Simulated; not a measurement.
Reactions of `[F][Hf]([F])([F])[Cl]`.

Isolated molecules relaxed with PBE0-D4/def2-TZVP; ΔE leaves out vibrations. CCSD(T)/CBS adds triple-zeta CCSD(T) − MP2 to the extrapolated MP2 energy (def2 sets, frozen cores). This one scheme is used for every species. DFT in def2-TZVPP. def2 core potentials past Kr. For Hf, I, Se outer-core shells are correlated without core-valence functions, which leaves a few kJ/mol of doubt a bond. Scalar relativity is left out up to krypton. Each species was taken in one conformer, which may not be the lowest.

| reaction | CCSD(T)/CBS(def2) (eV) |
| --- | --- |
| `[F][Hf]([F])([F])[Cl]` + `c1ccccc1` → `[F][Hf]([F])([Cl])[c]1ccccc1` + H–F | ? |
| `[F][Hf]([F])([F])[Cl]` + `CCNC` → `CC[N](C)[Hf]([F])([F])[F]` + HCl | 0.91 |
| `[F][Hf]([F])([F])[Cl]` + `CNC` → `C[N](C)[Hf]([F])([F])[F]` + HCl | ? |
| `[F][Hf]([F])([F])[Cl]` + `OC[SiH2][SeH]` → `[F][Hf]([F])([F])[SeH]` + `OC[SiH2]Cl` | 0.25 |
| `[F][Hf]([F])([F])[Cl]` + `N=C=O` → `O=C=[N][Hf]([F])([F])[F]` + HCl | 0.25 |
| `[F][Hf]([F])([F])[Cl]` + `Ic1cccc2ccccc12` → `[F][Hf]([F])([F])[I]` + `Clc1cccc2ccccc12` | 0.29 |

(1) Fill in the missing values. (An estimate is asked.)

Largest T1 diagnostic: 0.018, for `N=C=O`.

## Answers

(1) The program gave: `[F][Hf]([F])([F])[Cl]` + `c1ccccc1` → `[F][Hf]([F])([Cl])[c]1ccccc1` + H–F: +2.12 eV; `[F][Hf]([F])([F])[Cl]` + `CNC` → `C[N](C)[Hf]([F])([F])[F]` + HCl: +0.90 eV.

Wall times of runs on species here: PBE0-D4/def2-TZVP vibrational analysis (14 runs), 1.2 s to 4.4 min each. They ran on 2 to 4 threads of various AMD EPYC and Arm Neoverse processors (where recorded), plus one NVIDIA H100 GPU for 3 of the runs. Some shared hosts and GPUs; development build.
